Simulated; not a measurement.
Results of a calculation; reference values are marked as such.
Species: Sn3+. Configuration: [Kr] 4d10 5s1. Code: a radial shooting solver on a logarithmic mesh with Libxc functionals. Model: scalar-relativistic Kohn-Sham, BP86, spin-polarised, spherical densities, finite nucleus; open shells are filled with parallel spins first (spin-orbit coupling, left out, can overturn this in heavy ions); Fermi nuclear charge, rms radius 4.6519 fm.

Local quantities along the radius. ELF = 1/(1 + alpha^2) is the electron localisation function; alpha = (tau - tau_W)/tau_unif compares the Pauli kinetic energy density with that of the uniform gas (summed over spins); 4 pi r^2 rho is in e/bohr; s = |grad rho|/(2 (3 pi^2)^(1/3) rho^(4/3)) is the reduced gradient; -r V(r) is the screened charge that the Kohn-Sham potential of spin up presents (atomic units). tau is taken from the large components.

| r (bohr) | ELF | alpha | 4 pi r^2 rho | s | -r V(r) |
|---|---|---|---|---|---|
| 0.00116 | 0.999 | 0.02302 | 2.033 | 0.7169 | 49.76 |
| 0.001339 | 0.999 | 0.02305 | 2.611 | 0.6736 | 49.71 |
| 0.001535 | 0.999 | 0.02322 | 3.298 | 0.6386 | 49.66 |
| 0.001772 | 0.999 | 0.02356 | 4.211 | 0.6071 | 49.60 |
| 0.002047 | 0.999 | 0.02409 | 5.356 | 0.5807 | 49.53 |
| 0.002364 | 0.999 | 0.02484 | 6.784 | 0.5590 | 49.45 |
| 0.002708 | 0.999 | 0.02580 | 8.442 | 0.5424 | 49.36 |
| 0.003128 | 0.999 | 0.02713 | 10.58 | 0.5287 | 49.25 |
| 0.003612 | 0.999 | 0.02885 | 13.18 | 0.5186 | 49.13 |
| 0.004171 | 0.999 | 0.03108 | 16.29 | 0.5120 | 48.99 |
| 0.004817 | 0.999 | 0.03396 | 19.97 | 0.5089 | 48.82 |
| 0.005519 | 0.999 | 0.03747 | 23.98 | 0.5090 | 48.65 |
| 0.006374 | 0.998 | 0.04231 | 28.78 | 0.5125 | 48.43 |
| 0.007361 | 0.998 | 0.04875 | 34.10 | 0.5195 | 48.19 |
| 0.008502 | 0.997 | 0.05745 | 39.80 | 0.5304 | 47.91 |
| 0.00974 | 0.995 | 0.06867 | 45.34 | 0.5443 | 47.60 |
| 0.01125 | 0.993 | 0.08529 | 51.07 | 0.5634 | 47.24 |
| 0.01299 | 0.988 | 0.1093 | 56.28 | 0.5870 | 46.83 |
| 0.015 | 0.979 | 0.1450 | 60.53 | 0.6153 | 46.37 |
| 0.01733 | 0.962 | 0.1993 | 63.37 | 0.6475 | 45.85 |
| 0.01985 | 0.928 | 0.2779 | 64.50 | 0.6797 | 45.30 |
| 0.02293 | 0.858 | 0.4067 | 63.95 | 0.7111 | 44.65 |
| 0.02648 | 0.733 | 0.6036 | 61.90 | 0.7302 | 43.93 |
| 0.03058 | 0.563 | 0.8813 | 59.08 | 0.7210 | 43.12 |
| 0.03503 | 0.416 | 1.186 | 56.70 | 0.6696 | 42.28 |
| 0.04046 | 0.328 | 1.432 | 55.75 | 0.5644 | 41.30 |
| 0.04672 | 0.324 | 1.445 | 57.47 | 0.4336 | 40.23 |
| 0.05396 | 0.400 | 1.224 | 62.26 | 0.3288 | 39.08 |
| 0.06232 | 0.535 | 0.9331 | 69.36 | 0.2841 | 37.84 |
| 0.0714 | 0.659 | 0.7192 | 76.40 | 0.2949 | 36.58 |
| 0.08245 | 0.739 | 0.5938 | 81.60 | 0.3440 | 35.13 |
| 0.09523 | 0.754 | 0.5712 | 82.17 | 0.4136 | 33.57 |
| 0.11 | 0.694 | 0.6636 | 77.37 | 0.4856 | 31.91 |
| 0.126 | 0.558 | 0.8895 | 69.47 | 0.5289 | 30.26 |
| 0.1455 | 0.388 | 1.255 | 61.22 | 0.5019 | 28.43 |
| 0.168 | 0.314 | 1.479 | 57.07 | 0.3795 | 26.54 |
| 0.1941 | 0.381 | 1.275 | 58.78 | 0.2501 | 24.64 |
| 0.2241 | 0.552 | 0.9008 | 64.14 | 0.2167 | 22.74 |
| 0.2568 | 0.697 | 0.6597 | 67.77 | 0.2701 | 20.93 |
| 0.2966 | 0.765 | 0.5545 | 65.24 | 0.3790 | 19.03 |
| 0.3425 | 0.743 | 0.5889 | 54.89 | 0.5222 | 17.19 |
| 0.3955 | 0.586 | 0.8413 | 40.32 | 0.6755 | 15.42 |
| 0.4532 | 0.319 | 1.463 | 28.16 | 0.7328 | 13.81 |
| 0.5233 | 0.184 | 2.103 | 21.26 | 0.5238 | 12.17 |
| 0.6044 | 0.300 | 1.526 | 20.64 | 0.2423 | 10.73 |
| 0.698 | 0.593 | 0.8281 | 22.75 | 0.2076 | 9.377 |
| 0.8061 | 0.749 | 0.5793 | 23.55 | 0.3112 | 8.088 |
| 0.9236 | 0.767 | 0.5513 | 21.43 | 0.4417 | 6.993 |
| 1.067 | 0.712 | 0.6364 | 16.85 | 0.5944 | 6.021 |
| 1.232 | 0.594 | 0.8276 | 11.65 | 0.7642 | 5.263 |
| 1.423 | 0.437 | 1.135 | 7.292 | 0.9527 | 4.704 |
| 1.63 | 0.309 | 1.495 | 4.397 | 1.145 | 4.331 |
| 1.882 | 0.236 | 1.799 | 2.474 | 1.373 | 4.058 |
| 2.174 | 0.226 | 1.852 | 1.347 | 1.673 | 3.866 |
| 2.511 | 0.258 | 1.694 | 0.6936 | 2.158 | 3.709 |
| 2.899 | 0.304 | 1.513 | 0.3215 | 3.015 | 3.561 |
| 3.322 | 0.326 | 1.437 | 0.1342 | 4.461 | 3.414 |
| 3.836 | 0.303 | 1.518 | 0.04335 | 7.284 | 3.275 |
| 4.43 | 0.229 | 1.833 | 0.01094 | 12.89 | 3.245 |
| 5.117 | 0.130 | 2.582 | 0.002061 | 25.27 | 3.236 |
| 5.862 | 0.053 | 4.232 | 0.0003085 | 53.17 | 3.189 |

On this mesh the ELF has minima near r = 0.047, 0.17, 0.52, 2.2 bohr, which separate the shells, and maxima near 0.095 (0.75), 0.30 (0.76), 0.92 (0.77), 3.3 (0.33).

Self-consistent cycle (total energy in hartree, residual of the potential): 1: -6167.533835, 1e+01; 2: -6174.133659, 5e+00; 3: -6176.210240, 5e-01; 4: -6176.221832, 5e-01; 5: -6176.252311, 4e-02; 6: -6176.252942, 8e-03; 7: -6176.252956, 9e-04; 8: -6176.252956, 3e-04; 9: -6176.252956, 2e-04; 10: -6176.252956, 1e-04; 11: -6176.252955, 5e-07; 12: -6176.252955, 1e-06; 13: -6176.252955, 3e-08; 14: -6176.252955, 2e-08; 15: -6176.252955, 1e-08; 16: -6176.252955, 5e-09.

Timing: the calculation behind this took 0.21 s on one thread (processor not recorded).
